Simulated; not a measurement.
Relaxation of trans-PdBr2(phosphinine)2 (C10H10Br2P2Pd) with RKS PBE-D4/def2-SVP.

```sh
$ dft run in.yaml --threads 2 --pin off --events-out ev --progress --plain --max-ram 22528MiB --backend cuda --devices 0, --max-vram 18GiB
```

```yaml
crystal:
  periodic: [false, false, false]
  atoms:
    - {symbol: Br, position_ang: [1.162020, -0.590770, 2.047440]}
    - {symbol: Br, position_ang: [-1.022450, 0.471050, -2.142910]}
    - {symbol: C, position_ang: [2.369060, 2.516930, 0.966430]}
    - {symbol: C, position_ang: [3.043150, 3.702460, 0.754020]}
    - {symbol: C, position_ang: [2.950020, 4.453160, -0.408100]}
    - {symbol: C, position_ang: [2.163270, 4.087070, -1.489880]}
    - {symbol: C, position_ang: [1.385220, 2.947770, -1.531570]}
    - {symbol: C, position_ang: [-1.442190, -2.888770, 1.553970]}
    - {symbol: C, position_ang: [-2.291980, -3.976390, 1.559260]}
    - {symbol: C, position_ang: [-3.035880, -4.388070, 0.463730]}
    - {symbol: C, position_ang: [-3.005490, -3.742610, -0.763450]}
    - {symbol: C, position_ang: [-2.244500, -2.622630, -1.031030]}
    - {symbol: P, position_ang: [1.317940, 1.836710, -0.216770]}
    - {symbol: P, position_ang: [-1.222520, -1.906550, 0.156270]}
    - {symbol: Pd, position_ang: [0.064230, -0.048500, -0.043110]}
    - {symbol: H, position_ang: [2.500930, 1.990060, 1.902950]}
    - {symbol: H, position_ang: [3.683790, 4.067230, 1.546460]}
    - {symbol: H, position_ang: [3.519610, 5.368670, -0.474510]}
    - {symbol: H, position_ang: [2.154430, 4.735630, -2.356290]}
    - {symbol: H, position_ang: [0.794930, 2.738270, -2.414590]}
    - {symbol: H, position_ang: [-0.889830, -2.639780, 2.451110]}
    - {symbol: H, position_ang: [-2.379530, -4.543430, 2.477020]}
    - {symbol: H, position_ang: [-3.671740, -5.254590, 0.571990]}
    - {symbol: H, position_ang: [-3.618230, -4.138690, -1.562840]}
    - {symbol: H, position_ang: [-2.284240, -2.174250, -2.015610]}
basis:
  gaussian: {orbitals: def2-SVP}
hamiltonian: {xc: pbe, dispersion: d4}
scf: {lower_state_search: "off"}
output: {orbitals: {seedname: orbitals}}
relax: {f_tol: 0.03, max_steps: 70}
```

Run time 20 s (2 threads of AMD EPYC 7R13 on a shared host and a share (18 GiB) of an NVIDIA H100 80GB HBM3), peak host memory 1 GiB.

Positions (Å) and forces (eV/Å) at steps 1, 2, 3, 4, 7, 9 of 9:

```xyz
25
step=1 energy=-172614.6343 eV
Br    1.162   -0.591    2.047    0.228   -0.112    0.445
Br   -1.022    0.471   -2.143   -0.237    0.118   -0.460
C     2.369    2.517    0.966   -0.266   -0.335   -0.105
C     3.043    3.702    0.754    0.101    0.120    0.044
C     2.950    4.453   -0.408    0.137    0.212   -0.023
C     2.163    4.087   -1.490    0.062    0.135   -0.060
C     1.385    2.948   -1.532   -0.166   -0.380    0.153
C    -1.442   -2.889    1.554    0.210    0.346   -0.177
C    -2.292   -3.976    1.559   -0.071   -0.133    0.067
C    -3.036   -4.388    0.464   -0.149   -0.196    0.023
C    -3.005   -3.743   -0.763   -0.100   -0.123   -0.035
C    -2.244   -2.623   -1.031    0.297    0.322    0.088
P     1.318    1.837   -0.217   -0.067   -0.088    0.012
P    -1.223   -1.907    0.156    0.058    0.097   -0.005
Pd    0.064   -0.049   -0.043    0.029   -0.021    0.002
H     2.501    1.990    1.903   -0.031   -0.427    0.502
H     3.684    4.067    1.546    0.428    0.238    0.538
H     3.520    5.369   -0.475    0.388    0.624   -0.045
H     2.154    4.736   -2.356   -0.009    0.429   -0.588
H     0.795    2.738   -2.415   -0.410   -0.258   -0.447
H    -0.890   -2.640    2.451    0.393    0.275    0.453
H    -2.380   -4.543    2.477   -0.057   -0.372    0.621
H    -3.672   -5.255    0.572   -0.431   -0.595    0.072
H    -3.618   -4.139   -1.563   -0.409   -0.260   -0.543
H    -2.284   -2.174   -2.016    0.074    0.383   -0.530
25
step=2 energy=-172614.8086 eV
Br    1.183   -0.600    2.105   -0.073    0.037   -0.127
Br   -1.050    0.490   -2.196    0.067   -0.039    0.128
C     2.380    2.534    0.973   -0.005   -0.016    0.037
C     3.069    3.728    0.759    0.017    0.027    0.005
C     2.981    4.486   -0.416    0.026    0.036   -0.007
C     2.182    4.114   -1.505    0.016    0.026   -0.007
C     1.390    2.965   -1.538   -0.028   -0.004   -0.027
C    -1.451   -2.907    1.563    0.015    0.018    0.034
C    -2.305   -4.010    1.570   -0.025   -0.021    0.012
C    -3.056   -4.429    0.465   -0.016   -0.043   -0.002
C    -3.024   -3.772   -0.772   -0.023   -0.025   -0.001
C    -2.258   -2.635   -1.035   -0.008    0.028   -0.031
P     1.320    1.859   -0.213   -0.074   -0.130    0.006
P    -1.240   -1.918    0.163    0.098    0.117   -0.022
Pd    0.062   -0.047   -0.042   -0.005    0.006    0.007
H     2.497    1.991    1.918   -0.032   -0.149    0.114
H     3.718    4.094    1.564    0.114    0.059    0.144
H     3.561    5.412   -0.485    0.104    0.157   -0.014
H     2.173    4.766   -2.387   -0.006    0.111   -0.157
H     0.781    2.742   -2.421   -0.120   -0.109   -0.097
H    -0.888   -2.639    2.464    0.128    0.103    0.095
H    -2.393   -4.582    2.502   -0.007   -0.100    0.164
H    -3.696   -5.310    0.572   -0.110   -0.152    0.018
H    -3.643   -4.170   -1.586   -0.106   -0.066   -0.147
H    -2.294   -2.162   -2.022    0.054    0.129   -0.125
25
step=3 energy=-172614.8248 eV
Br    1.160   -0.585    2.102    0.000    0.003    0.007
Br   -1.048    0.481   -2.181    0.008    0.008   -0.006
C     2.378    2.538    0.979    0.077    0.053    0.041
C     3.075    3.733    0.763   -0.002   -0.006   -0.013
C     2.990    4.491   -0.419   -0.014   -0.017    0.002
C     2.185    4.119   -1.511    0.001   -0.006    0.010
C     1.386    2.969   -1.539    0.030    0.071   -0.062
C    -1.452   -2.907    1.568   -0.018   -0.081    0.058
C    -2.306   -4.017    1.574    0.015   -0.008   -0.017
C    -3.057   -4.439    0.462   -0.001    0.028    0.003
C    -3.030   -3.774   -0.777    0.011    0.000    0.010
C    -2.266   -2.629   -1.036   -0.052   -0.072   -0.051
P     1.317    1.864   -0.210   -0.032   -0.037    0.004
P    -1.244   -1.916    0.165    0.019    0.042   -0.001
Pd    0.055   -0.042   -0.036   -0.006   -0.002    0.001
H     2.492    1.982    1.923   -0.032   -0.016   -0.014
H     3.731    4.099    1.570   -0.004   -0.001   -0.005
H     3.581    5.417   -0.493   -0.006   -0.007    0.001
H     2.179    4.770   -2.400    0.001   -0.004    0.005
H     0.772    2.731   -2.422   -0.015   -0.024    0.026
H    -0.875   -2.634    2.465    0.002    0.032   -0.021
H    -2.386   -4.597    2.508   -0.004    0.006   -0.005
H    -3.696   -5.329    0.567    0.007    0.005   -0.002
H    -3.649   -4.175   -1.597    0.001    0.004    0.006
H    -2.292   -2.147   -2.025    0.014    0.027    0.024
25
step=4 energy=-172614.8258 eV
Br    1.127   -0.560    2.124   -0.006    0.006   -0.005
Br   -1.033    0.475   -2.195    0.006   -0.001    0.003
C     2.381    2.540    0.980   -0.060   -0.055   -0.045
C     3.082    3.731    0.760    0.003   -0.002    0.008
C     2.997    4.487   -0.422    0.018    0.024   -0.004
C     2.190    4.120   -1.513   -0.002    0.002   -0.007
C     1.386    2.975   -1.542   -0.023   -0.072    0.052
C    -1.449   -2.915    1.568    0.026    0.065   -0.059
C    -2.297   -4.027    1.571    0.005    0.000    0.008
C    -3.052   -4.444    0.461   -0.015   -0.025    0.002
C    -3.033   -3.777   -0.776   -0.004    0.000   -0.008
C    -2.275   -2.630   -1.035    0.056    0.056    0.041
P     1.310    1.868   -0.208    0.073    0.114   -0.006
P    -1.250   -1.912    0.166   -0.078   -0.110    0.017
Pd    0.045   -0.034   -0.033    0.003   -0.001    0.007
H     2.484    1.982    1.923    0.001    0.003   -0.002
H     3.741    4.096    1.566   -0.001    0.000   -0.002
H     3.591    5.411   -0.497   -0.002   -0.005    0.000
H     2.186    4.773   -2.401    0.001   -0.001    0.002
H     0.765    2.735   -2.419   -0.002    0.000    0.000
H    -0.871   -2.634    2.462   -0.002   -0.003   -0.001
H    -2.376   -4.611    2.504    0.001    0.000   -0.003
H    -3.688   -5.337    0.565    0.003    0.003   -0.001
H    -3.656   -4.177   -1.594    0.000    0.001    0.003
H    -2.304   -2.136   -2.019   -0.001    0.001    0.000
25
step=7 energy=-172614.8242 eV rejected
Br    0.990   -0.417    2.230   -0.060   -0.051   -0.017
Br   -0.919    0.442   -2.248   -0.043   -0.078    0.039
C     2.380    2.540    0.985    0.003    0.025   -0.032
C     3.101    3.716    0.747    0.002    0.006   -0.012
C     3.014    4.466   -0.440   -0.001    0.001   -0.002
C     2.185    4.108   -1.519    0.009    0.002    0.015
C     1.360    2.977   -1.531    0.034    0.024    0.028
C    -1.438   -2.932    1.568   -0.011   -0.004   -0.027
C    -2.268   -4.059    1.555    0.002   -0.013    0.001
C    -3.031   -4.461    0.444   -0.002    0.010   -0.008
C    -3.041   -3.762   -0.777   -0.003   -0.009    0.009
C    -2.303   -2.598   -1.020    0.000   -0.017    0.025
P     1.285    1.886   -0.188   -0.019   -0.030    0.004
P    -1.277   -1.899    0.187    0.042    0.062   -0.004
Pd    0.008   -0.010   -0.001    0.052    0.056   -0.018
H     2.485    1.985    1.931   -0.008    0.013   -0.023
H     3.779    4.074    1.540   -0.003    0.000   -0.005
H     3.625    5.377   -0.529   -0.003   -0.004    0.000
H     2.182    4.756   -2.411    0.000    0.001    0.002
H     0.726    2.739   -2.400    0.018    0.005    0.027
H    -0.852   -2.662    2.460   -0.008    0.002   -0.010
H    -2.322   -4.668    2.473   -0.002    0.005   -0.012
H    -3.651   -5.366    0.535    0.003    0.004   -0.003
H    -3.669   -4.152   -1.596   -0.003   -0.002    0.004
H    -2.348   -2.083   -1.993    0.001   -0.007    0.018
25
step=9 energy=-172614.8275 eV
Br    0.956   -0.414    2.241   -0.013   -0.022   -0.020
Br   -0.953    0.416   -2.239    0.020   -0.004    0.009
C     2.383    2.543    0.982   -0.002    0.007   -0.022
C     3.106    3.719    0.745   -0.002   -0.007    0.009
C     3.020    4.470   -0.440    0.002    0.006   -0.001
C     2.191    4.113   -1.518   -0.005   -0.001   -0.008
C     1.367    2.982   -1.531    0.011   -0.007    0.018
C    -1.436   -2.933    1.564   -0.001    0.004   -0.021
C    -2.264   -4.061    1.552    0.004    0.003    0.010
C    -3.030   -4.463    0.443   -0.003   -0.002   -0.003
C    -3.042   -3.764   -0.776    0.001    0.002   -0.002
C    -2.303   -2.600   -1.020    0.006   -0.008    0.016
P     1.289    1.887   -0.190    0.000    0.002   -0.002
P    -1.274   -1.898    0.184    0.002   -0.003    0.007
Pd    0.012   -0.010   -0.005   -0.017    0.027    0.016
H     2.486    1.990    1.928    0.000    0.002   -0.003
H     3.783    4.075    1.539   -0.001   -0.003    0.001
H     3.631    5.381   -0.528    0.000   -0.001    0.000
H     2.187    4.762   -2.409   -0.001    0.000   -0.002
H     0.734    2.745   -2.400    0.000    0.001    0.001
H    -0.852   -2.662    2.457    0.001    0.000    0.001
H    -2.317   -4.670    2.470    0.002    0.004   -0.003
H    -3.650   -5.368    0.535    0.000    0.001   -0.001
H    -3.673   -4.152   -1.593   -0.001    0.001   -0.001
H    -2.350   -2.085   -1.992   -0.002   -0.002    0.004
```

In the def2 sets Pd takes a core potential; there is no spin–orbit coupling. The restricted singlet is unstable towards broken spin symmetry in Hartree–Fock (as tested in another run); at PBE-D4/def2-SVP this wasn't settled.
